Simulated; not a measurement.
Th62+, 28 electrons, occupied as [Ar] 3d10.

All-electron calculation, Dirac Kohn-Sham, LB94 model potential, spin-unpolarised, spherical densities, finite nucleus; Fermi nuclear charge, rms radius 5.7848 fm. Program: a radial shooting solver on a logarithmic mesh with Libxc functionals.

Energy parts (eV):
part                   energy
kinetic             777865.94
electron-nucleus  -1496940.59
Hartree              96953.92
(The LB94 potential has no energy functional, so no total or exchange-correlation energy is given.)

Orbitals (lengths in bohr, moments of r in powers of bohr):
orbital  occ.  eigenvalue (eV)      <r^2>  <1/r>  small-component weight
1s1/2       2        -113945.5  0.0002779  117.9                1.21e-01
2s1/2       2        -24242.56   0.004084  29.78                2.86e-02
2p1/2       2        -23557.70   0.002817  29.79                2.88e-02
2p3/2       4        -20077.74   0.003970  22.32                2.46e-02
3s1/2       2        -8749.277    0.02556  11.07                1.01e-02
3p1/2       2        -8440.528    0.02286  11.00                1.01e-02
3p3/2       4        -7608.991    0.02836  9.029                8.91e-03
3d3/2       4        -7121.980    0.02110  8.923                8.77e-03
3d5/2       6        -6947.260    0.02255  8.515                8.47e-03

The highest occupied level is 3d5/2 at -6947.3 eV. The electron density at the nucleus is 5.17e+06 e/bohr^3. For comparison, the ionisation energy in NIST's Atomic Spectra Database is 6972 eV (theoretical). In exact Kohn-Sham theory the highest level is minus the ionisation energy, but local and semilocal functionals leave it too shallow, through self-interaction and a potential that decays too fast; potentials with the right tail come closer. Summed over all electrons, <r^2> = 0.4602 bohr^2, which gives a Langevin (diamagnetic) susceptibility term of -0.364 x 10^-6 cm^3/mol. The density falls to 0.001 e/bohr^3 at r = 0.53 bohr.

The run behind this needed 0.07 s on one thread (processor not recorded).
